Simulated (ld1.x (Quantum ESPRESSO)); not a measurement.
**Pseudopotential generation for U: PAW, PBE, scalar-relativistic.**

- Element: U
- Generator: ld1.x (Quantum ESPRESSO) 7.5
- Type: PAW
- Functional: PBE
- Relativity: scalar-relativistic
- Frozen core: [Xe] 4f14
- Valence charge: 24
- Reference configuration: 5d10 5f3 6s2 6p6 6d1 7s2 7p0
- Partial waves: 6s (bound): rcut 1.85, rcutus 1.95 bohr; 7s (bound): rcut 1.85, rcutus 1.95 bohr; 6p (bound): rcut 2.90, rcutus 3.05 bohr; 7p (bound, empty): rcut 2.90, rcutus 3.05 bohr; 5d (bound): rcut 1.15, rcutus 1.40 bohr; 6d (bound): rcut 1.15, rcutus 1.40 bohr; 5f (bound): rcut 0.85, rcutus 1.10 bohr; 5f channel at 0.1 Ry: rcut 0.85, rcutus 1.10 bohr
- Local potential: all-electron potential smoothed inside 1.45 bohr (lloc = -1)
- Core correction: Bessel-smoothed model core inside 0.65 bohr
- Augmentation charge: BESSEL, radius 0.95 bohr

All-electron outer shells of the reference configuration (PBE, scalar-relativistic, ld1.x):

| shell | level (eV) | outermost node (bohr) | outermost maximum (bohr) |
| --- | --- | --- | --- |
| 5s | -310.29 | 0.37 | 0.63 |
| 5p | -207.22 | 0.41 | 0.71 |
| 5d | -98.98 | 0.43 | 0.80 |
| 6s | -47.86 | 0.78 | 1.35 |
| 6p | -23.24 | 0.89 | 1.61 |
| 7s | -4.23 | 1.75 | 3.50 |
| 5f | -3.34 | 0.44 | 1.05 |
| 6d | -2.33 | 1.07 | 2.41 |
| 7p | -1.15 | 2.22 | 4.97 |

Problem. Does the generator finish with these settings?

Solution. Yes, a potential is produced and its reference levels are reproduced.

Problem. Does the potential have ghost states?

Solution. Ghost state, extra bound levels that the all-electron valence spectrum of the same l lacks: s at -110.7 eV (p not tested). A true bound ghost makes a file unfit for plane-wave use.

Problem. Is the overlap operator S = 1 + Σ q|β⟩⟨β| positive definite (Bessel basis up to 400 Ry)?

Solution. No: its lowest eigenvalue is -0.349, in the p channel, so the generalised eigenproblem breaks down once the basis is large enough.

Problem. Tests: 5d10 5f3 6s2 6p6 6d1 7s1 7p0; 5d10 5f3 6s2 6p6 6d1 7s0 7p0; 5d10 5f3 6s2 6p6 6d0 7s0 7p0; 5d10 5f4 6s2 6p6 6d1 7s0 7p0; 5d10 5f3 6s2 6p6 6d2 7s0 7p0; 5d10 5f3 6s2 6p6 6d0 7s2 7p0; 5d10 5f2 6s2 6p6 6d1 7s2 7p0. Which has the largest error in its energy relative to the reference configuration, and how large is it?

Solution. 5d10 5f4 6s2 6p6 6d1 7s0 7p0, with -218 meV (all-electron minus pseudo) on +7.97 eV.

Its overlap operator is not positive definite in a basis up to 400 Ry (lowest eigenvalue p -0.35), so the file is unfit for use: the generalised eigenproblem breaks down once the basis is large enough, and its test numbers describe a broken file.

Cost: the run behind this took 5.3 s on one thread (processor not recorded).
